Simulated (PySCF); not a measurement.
Be2O, SMILES [Be][O][Be] (connectivity only; charge and spin as stated), neutral, multiplicity 1. Atoms are numbered in the order given.

```xyz
3

Be     0.0000     0.0000    -1.4049
O      0.0000     0.0000     0.0000
Be     0.0000     0.0000     1.4049
```

Coordinates come from a B3LYP-D3(BJ)/def2-TZVPD optimisation. A frequency run showed that this geometry is not a minimum.

All values below come from PBE/def2-TZVPD (PySCF).

Mulliken values depend strongly on the basis, most of all with diffuse functions as here. Atomic charges (e):

```
atom  meta-Löwdin  IAO  Mulliken
----  -----------  ---  --------
Be1          0.84    …     -0.33
O2          -1.68    …      0.65
Be3          0.84    …     -0.33
```

Question: Fill in the missing entries. (The exact figures need the calculation; the answer reports its results.)

Answer: 
- Be1, IAO: 0.93
- O2, IAO: -1.86
- Be3, IAO: 0.93
